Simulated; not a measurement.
All-electron atom: Ac VII in [Hg] 6p3.

All-electron calculation, non-relativistic Kohn-Sham, LB94 model potential, spin-polarised, spherical densities, point nucleus; open shells are filled with parallel spins first (spin-orbit coupling, left out, can overturn this in heavy ions); relativity is left out, which matters for an element this heavy. Program: a radial shooting solver on a logarithmic mesh with Libxc functionals.

Energy parts (Ry):
part                    energy
kinetic             47518.0185
electron-nucleus  -112296.7346
Hartree             18163.3457
(The LB94 potential has no energy functional, so no total or exchange-correlation energy is given.)

Orbitals (lengths in bohr, moments of r in powers of bohr; <r^-3> diverges for s and p1/2):
orbital  occ.  eigenvalue (Ry)      <r>  <r^-3>
1s up       1        -6912.168  0.01698       -
1s down     1        -6912.168  0.01698       -
2s up       1        -1195.056  0.07115       -
2s down     1        -1195.051  0.07115       -
2p up       3        -1155.487  0.06000   25470
2p down     3        -1155.478  0.06000   25470
3s up       1        -301.6065   0.1776       -
3s down     1        -301.6006   0.1776       -
3p up       3        -282.2495   0.1685    5717
3p down     3        -282.2427   0.1685    5717
3d up       5        -245.9558   0.1462    1037
3d down     5        -245.9500   0.1462    1037
4s up       1        -78.25350   0.3824       -
4s down     1        -78.24775   0.3824       -
4p up       3        -69.41986   0.3825    1433
4p down     3        -69.41428   0.3825    1433
4d up       5        -52.96732   0.3803   237.7
4d down     5        -52.96253   0.3803   237.7
4f up       7        -30.31009   0.3707   59.81
4f down     7        -30.30522   0.3707   59.81
5s up       1        -20.66813   0.7993       -
5s down     1        -20.65723   0.8007       -
5p up       3        -17.35392   0.8370   330.9
5p down     3        -17.35093   0.8390   329.3
5d up       5        -11.62391   0.9399   44.78
5d down     5        -11.64325   0.9435   44.33
6s up       1         -7.08839    1.684       -
6s down     1         -7.11964    1.662       -
6p up       3         -6.05733    1.835   69.29
6p down     0         -6.05791    1.808   73.66

The highest occupied level is 6p up at -82.414 eV. The configuration is held as typed, so some empty levels lie below it. The spin density at the nucleus is -2.388 e/bohr^3 (1s -0.298, 2s 0.273, 3s 0.208, 4s 0.355, 5s 1.070, 6s -3.995). The density falls to 0.001 e/bohr^3 at r = 3.33 bohr. Summed over all electrons, <r^2> = 39.40 bohr^2, which gives a Langevin (diamagnetic) susceptibility term of -31.2 x 10^-6 cm^3/mol. Spin moment in Bohr magnetons: 3.

Run time: the run behind this took 0.26 s of wall time on one thread (processor not recorded).
